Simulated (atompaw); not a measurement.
rubidium (Rb): PAW (atompaw) pseudisation with PBE, scalar-relativistic reference atom.

The input file (atompaw 4.2.0.5):

```
Rb 37
GGA-PBE scalarrelativistic loggrid 1500 logderivrange -3 5 201
5 5 3 0 0 0
5 0 1
5 1 0
0 0 0
c
c
c
c
v
c
c
v
v
c
3
3.00 2.40 2.40 1.65
y
0.6
n
n
y
0.4
n
y
0.45
y
1.9
n
custom rrkj vanderbiltortho besselshape
4 1 vpsmatchnc
3.00
3.00
2.85
3.00
3.00
3.00
3.00
PWSCFOUT
UPFDX 0.0125d0 UPFXMIN -7.d0 UPFZMESH 37.d0
END
```

Command:

```bash
atompaw < Rb.input > Rb.log
```

Resulting log (summary file):

```
[... start of the log left out ...]
 PAW parameters:
       lmax =            3
         rc =    3.0189097798749014
        irc =         1115
   rc_shape =    2.4195198412346763
    rc_vloc =    2.4195198412346763
    rc_core =    1.6636351374741438
   Vloc: VPS match (norm-conservation) with l= 4;e=   1.0000E+00
   Projector type: RRKJ pseudization + Vanderbilt ortho.
   Bessel compensation charge shape zeroed at   2.4195E+00

 Number of basis functions     7
 No.   n  nodes  l      Energy         Cp coeff         Occ
  1    5    4    0   -0.1640130E+00  0.4752004E+00  0.1000000E+01
  2  999    5    0    0.6000000E+00  0.1309479E+01  0.0000000E+00
  3    4    2    1   -0.1173349E+01 -0.2706214E+01  0.6000000E+01
  4    5    3    1   -0.5503510E-01 -0.4652405E+01  0.0000000E+00
  5  999    1    2    0.4000000E+00  0.9593539E+01  0.0000000E+00
  6  999    0    3    0.4500000E+00  0.3010389E+03  0.0000000E+00
  7  999    1    3    0.1900000E+01  0.1653313E+02  0.0000000E+00

 Eigenvalues of overlap operator (in the basis of projectors):
    1       -5.52292053E+00
    2       -3.05447434E-01
    3        1.65404873E+00
    4        5.94166934E+00
    5        3.32024950E+01
    6        1.64204272E+04
    7        6.44875804E+04

The overlap operator has at least one negative eigenvalue!
It might be not positive definite...
Program is stopping.
This probably means that your projectors are too similar
or that your PAW basis is incomplete.
Advice: try to change your input parameters (f.i. : reference energies).
```

The run stopped because the overlap operator built from these waves and projectors is not positive definite.

The run took about 10 s on one core of a shared server CPU.
